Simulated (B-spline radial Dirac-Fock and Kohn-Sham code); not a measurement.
Characteristic X-ray lines: Lr¹⁸⁺

System: lawrencium as Lr¹⁸⁺, [Xe] 4f14 5d10 5f5 6s2.

Input of the calculation (task.json; shells as n, l, electrons):

```json
{"items": [{
  "Z": 103,
  "q": 18,
  "cfg": [[1, 0, 2], [2, 0, 2], [2, 1, 6], [3, 0, 2], [3, 1, 6], [3, 2, 10], [4, 0, 2], [4, 1, 6], [4, 2, 10], [4, 3, 14], [5, 0, 2], [5, 1, 6], [5, 2, 10], [5, 3, 5], [6, 0, 2]],
  "A": 266,
  "rrms": 5.9465,
  "do": ["binding"]
}]}
```

Command: `python xray_run.py task.json out`

These are calculated numbers from a radial finite-basis atomic code; the model is ΔSCF Dirac-Fock with Breit, self-energy and vacuum polarisation, finite nucleus, configuration average. A line energy is the difference of two single-hole energies; the list is a selection of electric-dipole transitions between resolved j subshells. The model has no electron correlation.

| line | energy (eV) | wavelength (Å) |
| --- | --- | --- |
| Kβ2' | 151437.6 | 0.081871 |
| Kβ2'' | 150989.2 | 0.082115 |
| Kβ1 | 147086.0 | 0.084294 |
| Kβ3 | 145474.5 | 0.085227 |
| Kα1 | 130598.8 | 0.094935 |
| Kα2 | 123854.4 | 0.10010 |
| Lγ4 | 29808.3 | 0.41594 |
| Lγ6 | 28958.9 | 0.42814 |
| Lγ3 | 28573.1 | 0.43392 |
| Lγ2 | 28124.7 | 0.44084 |
| Lγ1 | 27913.7 | 0.44417 |
| Lγ5 | 26922.1 | 0.46053 |
